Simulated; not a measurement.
The radon ion Rn+, configuration [Xe] 4f14 5d10 6s1 6p6 (not the ground configuration). Calculated with a radial shooting solver on a logarithmic mesh with Libxc functionals: scalar-relativistic Kohn-Sham, BLYP, spin-unpolarised, spherical densities, point nucleus.

Radial electron density D(r) = 4 pi r^2 rho(r):

r (bohr),D(r) (e/bohr)
0.000915,13.93
0.001065,17.19
0.00124,21.12
0.001444,25.81
0.001667,31.05
0.001941,37.48
0.00226,44.90
0.002631,53.29
0.003062,62.59
0.003537,72.07
0.004117,82.49
0.004793,92.91
0.00558,102.7
0.006444,110.8
0.007502,117.3
0.008734,121.0
0.01017,121.7
0.01184,119.4
0.01367,115.3
0.01591,110.5
0.01853,107.6
0.02157,109.1
0.02491,116.1
0.029,129.0
0.03376,145.1
0.0393,159.1
0.04575,165.5
0.05284,161.7
0.06151,149.2
0.07161,135.5
0.08336,130.1
0.09627,136.6
0.1121,150.1
0.1305,156.9
0.1519,146.1
0.1768,120.8
0.2042,98.60
0.2377,91.63
0.2768,100.5
0.3222,108.6
0.3721,101.6
0.4332,79.31
0.5043,54.70
0.5871,39.02
0.6835,32.91
0.7893,30.14
0.9189,25.51
1.07,18.92
1.245,12.77
1.438,8.849
1.674,6.571
1.949,5.208
2.269,3.975
2.642,2.698
3.051,1.615
3.552,0.7879
4.135,0.3148
4.814,0.1001
5.559,0.02638
6.472,0.004797
7.534,0.0006202

D(r) has 4 maxima, at r = 0.00969, 0.0465, 0.129, 0.327 bohr, and minima at 0.0191, 0.0827, 0.232 bohr, inside which lie 1.85, 10.96, 30.07 electrons.

Cost: the calculation behind this needed 0.17 s of wall time on one thread (processor not recorded).
